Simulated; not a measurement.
Results of a calculation; reference values are marked as such.
Pa, configuration [Rn] 5f1 6d2 7s2 (not the ground configuration). Level of theory: Dirac Kohn-Sham, PBEsol, spin-unpolarised, spherical densities, finite nucleus; open shells are shared between the two j in proportion to 2j + 1; Fermi nuclear charge, rms radius 5.6995 fm (a radial shooting solver on a logarithmic mesh with Libxc functionals).

Normalised radial functions P(r) = r R(r) (large component), r in bohr:

r,5f5/2,7s1/2,6d3/2
0.001226,0.0000,0.0249,0.0000
0.001438,0.0000,0.0274,0.0000
0.001688,0.0000,0.0300,0.0001
0.001965,0.0000,0.0325,0.0001
0.002306,0.0000,0.0352,0.0001
0.002706,0.0000,0.0378,0.0002
0.003176,0.0000,0.0401,0.0002
0.003727,0.0000,0.0421,0.0003
0.004373,0.0000,0.0435,0.0005
0.005132,0.0000,0.0441,0.0007
0.006023,0.0000,0.0436,0.0011
0.007068,0.0000,0.0417,0.0016
0.008294,0.0001,0.0380,0.0023
0.009733,0.0001,0.0321,0.0033
0.01142,0.0002,0.0239,0.0049
0.0134,0.0003,0.0131,0.0070
0.01573,0.0006,-0.0001,0.0101
0.01846,0.0011,-0.0152,0.0145
0.02166,0.0018,-0.0312,0.0205
0.02522,0.0030,-0.0459,0.0280
0.02959,0.0051,-0.0586,0.0384
0.03473,0.0084,-0.0657,0.0516
0.04075,0.0139,-0.0644,0.0675
0.04782,0.0224,-0.0523,0.0856
0.05612,0.0354,-0.0286,0.1045
0.06586,0.0547,0.0049,0.1213
0.07729,0.0823,0.0427,0.1323
0.0907,0.1199,0.0758,0.1321
0.1064,0.1686,0.0928,0.1156
0.1249,0.2274,0.0840,0.0788
0.1466,0.2924,0.0454,0.0220
0.172,0.3556,-0.0161,-0.0489
0.2019,0.4048,-0.0816,-0.1203
0.2369,0.4247,-0.1246,-0.1731
0.278,0.4001,-0.1211,-0.1873
0.3236,0.3249,-0.0670,-0.1527
0.3798,0.1885,0.0287,-0.0658
0.4457,0.0009,0.1275,0.0565
0.523,-0.2194,0.1837,0.1822
0.6137,-0.4447,0.1637,0.2728
0.7202,-0.6442,0.0640,0.2949
0.8452,-0.7901,-0.0823,0.2323
0.9918,-0.8662,-0.2182,0.0923
1.164,-0.8707,-0.2866,-0.0970
1.366,-0.8141,-0.2539,-0.2969
1.603,-0.7132,-0.1217,-0.4692
1.881,-0.5878,0.0754,-0.5861
2.207,-0.4569,0.2852,-0.6358
2.59,-0.3358,0.4576,-0.6227
3.04,-0.2340,0.5600,-0.5625
3.567,-0.1547,0.5822,-0.4734
4.153,-0.0990,0.5360,-0.3768
4.873,-0.0579,0.4369,-0.2751
5.719,-0.0311,0.3151,-0.1841
6.711,-0.0152,0.2010,-0.1124
7.876,-0.0067,0.1132,-0.0623
9.242,-0.0026,0.0555,-0.0309
10.85,-0.0009,0.0232,-0.0134
12.73,-0.0002,0.0081,-0.0050

5f5/2: eigenvalue -5.480 eV, 1 radial node at r = 0.446 bohr, <r> = 1.47 bohr, 90 % of the charge inside 2.38 bohr. 7s1/2: eigenvalue -4.539 eV, 6 radial nodes at r = 0.0157, 0.0645, 0.165, 0.363, 0.775, 1.78 bohr, <r> = 3.97 bohr, 90 % of the charge inside 5.78 bohr. 6d3/2: eigenvalue -3.486 eV, 3 radial nodes at r = 0.154, 0.415, 1.08 bohr, <r> = 2.97 bohr, 90 % of the charge inside 4.62 bohr.

The calculation behind this took 0.19 s on one thread (processor not recorded).
